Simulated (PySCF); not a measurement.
In(OH)3(OH2) (H5InO4), SMILES O.[OH][In]([OH])[OH] (of its parts, which are bonded in the computed structure), neutral, multiplicity 1.

Coordinates come from a PBE-D3(BJ)/def2-SVP optimisation. The structure was generated by enumeration; whether it is a known compound was not checked. The def2 effective core potentials stand for the cores of In; spin–orbit coupling is left out. One conformer was computed; it need not be the lowest.

Two levels are set side by side: TDDFT-PBE/def2-SVPD (PySCF) and TDDFT-ωB97X/def2-SVPD (PySCF). Vertical, same geometry. The lowest singlet is HOMO→LUMO 99 % with PBE and HOMO→LUMO 79 % with the other functional; states are paired by order. Differences are taken from unrounded values.

| quantity | TDDFT-ωB97X | TDDFT-PBE | TDDFT-PBE minus TDDFT-ωB97X |
|---|---|---|---|
| lowest singlet excitation (eV) | 5.55 | 4.16 | -1.39 |
| lowest triplet excitation (TDA) (eV) | 5.14 | 3.83 | -1.31 |
| first bright state (f over 0.05) (eV) | 6.05 | 5.38 | -0.67 |
| its oscillator strength | 0.08 | 0.08 | 0.01 |

Functionals without exact exchange tend to place singlet excitations lower, as here. Differences between two approximate levels are no errors against the true value.

Rough cost on one machine, each run with all the roots and properties that it gave: TDDFT-ωB97X against TDDFT-PBE about 7 times.
